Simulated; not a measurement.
Reactions of `C[SiH](O)N[SiH2]O`.

Isolated molecules relaxed with PBE0-D4/def2-TZVP; ΔE leaves out vibrations. CCSD(T)/CBS is the MP2 limit (def2-TZVPP, def2-QZVPP) plus CCSD(T) − MP2 in def2-TZVPP, frozen cores. This one scheme is used for every species. Elements past krypton have def2 core potentials. For Sn outer-core shells are correlated without core-valence functions, which leaves a few kJ/mol of doubt a bond. Each species was taken in one conformer, which may not be the lowest.

```tsv
reaction	MP2/CBS(def2) (kcal/mol)	CCSD(T)/CBS(def2) (kcal/mol)
`C[SiH](O)N[SiH2]O` + `SS` → `O[SiH2]SS` + `C[SiH](N)O`	1.5	2.4
`C[SiH](O)N[SiH2]O` + `BN` → `BN[SiH2]O` + `C[SiH](N)O`	5.1	5.1
`C[SiH](O)N[SiH2]O` + `O[SiH2]F` → `O[SiH2]O[SiH2]F` + `C[SiH](N)O`	-11.3	-11.4
`C[SiH](O)N[SiH2]O` + `OCF` → `O[SiH2]OCF` + `C[SiH](N)O`	-5.8	-5.7
`C[SiH](O)N[SiH2]O` + `[NH2][SnH3]` → `[NH2][SnH2][SiH2]O` + `C[SiH](N)O`	11.6	11.7
```

Largest T1 diagnostic: 0.013, for `[NH2][SnH2][SiH2]O`.

Wall times of runs on species here: PBE0-D4/def2-TZVP vibrational analysis (9 runs), 9 s to 2.5 min each. They ran on 2 to 4 threads of Arm Neoverse V1 or Arm Neoverse V2 (where recorded). Some shared hosts; development build.
